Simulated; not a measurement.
`F[C@H]1C[C@@H]1[AlH2]` + `CBN` → `CB[NH][AlH2]` + `FC1CC1` at 298.15 K and 1 bar (ligand exchange at the Al–C bond).

Computed with an electronic-structure code on PBE0-D4/def2-TZVP structures; ΔE is electronic, products minus reactants. CCSD(T)/CBS is the MP2 limit (def2-TZVPP, def2-QZVPP) plus CCSD(T) − MP2 in def2-TZVPP, frozen cores. One conformer a species, not always the lowest. Close contacts that the SMILES don't draw, and that count in the energies: H···Al 1.95 Å in `CB[NH][AlH2]`.

```
                species  CCSD(T)/CBS energy (Eh)  H − E (kJ/mol)  S (J/(mol·K))
`F[C@H]1C[C@@H]1[AlH2]`               -459.51455           220.7          332.1
                  `CBN`               -121.21267           215.9          273.6
         `CB[NH][AlH2]`               -363.84182           229.3          320.3
               `FC1CC1`               -216.91305           206.6          271.7
```

H − E and S are ideal-gas, rigid-rotor, harmonic terms from PBE0-D4/def2-TZVP, for one conformer and one mirror image of each species. 1 Eh = 2625.50 kJ/mol, R = 8.31446 J/(mol·K).

Task: By hand: ΔE, ΔH, ΔS and ΔG.

Result: ΔE = (-363.84182) + (-216.91305) − (-459.51455) − (-121.21267) = -0.02765 Eh = -72.6 kJ/mol. Δ(H − E) = 229.3 + 206.6 − 220.7 − 215.9 = -0.7, so ΔH = -73.3 kJ/mol. ΔS = 320.3 + 271.7 − 332.1 − 273.6 = -13.7 J/(mol·K). ΔG = -73.3 − 298.15 × (-13.7)/1000 = -69.2 kJ/mol.

Task: By hand: the equilibrium constant, and the temperature at which ΔG would vanish if ΔH and ΔS stayed fixed.

Result: log₁₀ K = −ΔG/(RT ln 10) = 12.1. ΔG = 0 at ΔH/ΔS = 5350 K, far beyond where these terms or the molecules hold.

The number of gas molecules stays the same, so ΔS is small and ΔH decides. A doubt of 5 kJ/mol in ΔE shifts log₁₀ K by 0.9 here. Other conformers and mirror images would add mixing entropy, several J/(mol·K) or more a flexible species. These are equilibria of isolated gas molecules and say nothing of rates. Largest T1 diagnostic: 0.012 (customary marks: 0.02 for closed shells, 0.045 for open ones).

Wall-clock times of runs on species here (9 to 11 atoms): PBE0-D4/def2-TZVPP single point (4 runs), 1.8 to 3.6 s each; MP2/def2-QZVPP single point (4 runs), 12 to 28 s each; PBE0-D4/def2-TZVP relaxation (4 runs), 11 to 29 s each; CCSD(T)/def2-TZVPP single point (4 runs), 25 s to 6.8 min each; PBE0-D4/def2-TZVP vibrational analysis (4 runs), 61 s to 2.8 min each. They ran on 2 to 4 threads of Arm Neoverse V2 (where recorded). Some hosts were shared, so the times are rough. The program was a development build.
